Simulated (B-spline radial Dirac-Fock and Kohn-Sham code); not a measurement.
**Magnetic form factor of the 5d shell of Am²⁴⁺**

System: Am²⁴⁺ in the configuration [Xe] 4f14 5d3.

Model: relativistic Hartree-Fock (Dirac-Fock) wave functions, averaged over the configuration. Program: a B-spline atomic structure program. ⟨j_K⟩ is the integral of the 5d radial density with the spherical Bessel function j_K(4πsr), s = sin θ/λ.

| s (Å⁻¹) | ⟨j0⟩ | ⟨j2⟩ | ⟨j4⟩ |
| --- | --- | --- | --- |
| 0 | 1.0000 | 0.0000 | 0.0000 |
| 0.05 | 0.9892 | 0.0043 | 0.0000 |
| 0.1 | 0.9574 | 0.0169 | 0.0001 |
| 0.15 | 0.9062 | 0.0369 | 0.0005 |
| 0.2 | 0.8384 | 0.0626 | 0.0015 |
| 0.25 | 0.7573 | 0.0923 | 0.0034 |
| 0.3 | 0.6670 | 0.1238 | 0.0067 |
| 0.35 | 0.5717 | 0.1549 | 0.0116 |
| 0.4 | 0.4753 | 0.1835 | 0.0183 |
| 0.45 | 0.3818 | 0.2078 | 0.0269 |
| 0.5 | 0.2942 | 0.2266 | 0.0372 |
| 0.6 | 0.1467 | 0.2443 | 0.0617 |
| 0.7 | 0.0441 | 0.2350 | 0.0881 |
| 0.8 | -0.0133 | 0.2038 | 0.1116 |
| 0.9 | -0.0333 | 0.1592 | 0.1282 |
| 1 | -0.0277 | 0.1108 | 0.1353 |
| 1.1 | -0.0086 | 0.0664 | 0.1324 |
| 1.2 | 0.0143 | 0.0310 | 0.1208 |
| 1.4 | 0.0480 | -0.0068 | 0.0820 |
| 1.6 | 0.0544 | -0.0092 | 0.0407 |

Radial moments of the shell: ⟨r²⟩ = 0.5892, ⟨r⁴⟩ = 0.4834, ⟨r⁶⟩ = 0.5076 in powers of bohr.

Values without a named source are computed, but for edge energies of neutral atoms, which are taken from tables.
